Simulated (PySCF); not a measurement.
H2Cl2FGaO, singlet, geometry from GFN2-xTB (such geometries of metal compounds can be far from the true shape), atoms displaced at random by about 0.08 Å a coordinate. Base run: PBE0/STO-3G, gradient (PySCF).

PySCF was given this input:
```python
from pyscf import gto, scf, dft

mol = gto.M(
    atom='''
Ga    0.162838    0.094037    0.110782
F     1.753787   -1.054056   -0.008881
Cl   -0.001846    1.006605    1.826481
Cl   -0.460623    0.583134   -2.055557
O    -0.993378   -1.845875    0.460269
H    -0.606697   -2.314760    1.171853
H    -0.632742   -2.534814   -0.371574
''',
    basis='sto-3g',
    charge=0,
    spin=0,
    verbose=3,
)

mf = dft.RKS(mol)
mf.xc = 'pbe0'
mf.kernel()
g = mf.nuc_grad_method()
grad = g.kernel()
```

The coordinate followed is x of atom 6.

Each row names what was changed in the base input (with any setting that the change needs).

| change | dE/dx (Eh/bohr) | net force (Eh/bohr) |
|---|---|---|
| base | -0.046119 | 0.000164 |
| grids.level = 0; grid_response = off | -0.046946 | 0.013327 |
| density fitting = on; auxbasis_response = off | -0.046113 | 0.002153 |
| finite difference step (bohr) = 0.05; conv_tol = 1e-11 | -0.045975 | - |
| density fitting = on | -0.046117 | 0.000164 |
| grids.level = 5; grid_response = off | -0.046119 | 0.000023 |
| conv_tol = 1e-6 | -0.046118 | 0.000164 |
| finite difference step (bohr) = 1e-4; conv_tol = 1e-11 | -0.046116 | - |
| conv_tol = 1e-11 | -0.046119 | 0.000164 |
| finite difference step (bohr) = 1e-3; conv_tol = 1e-11 | -0.046116 | - |
| grids.level = 1; grid_response = off | -0.046109 | 0.001087 |
| grids.level = 1; grid_response = on | -0.046146 | 0.000000 |

The net force is zero for an exact gradient.
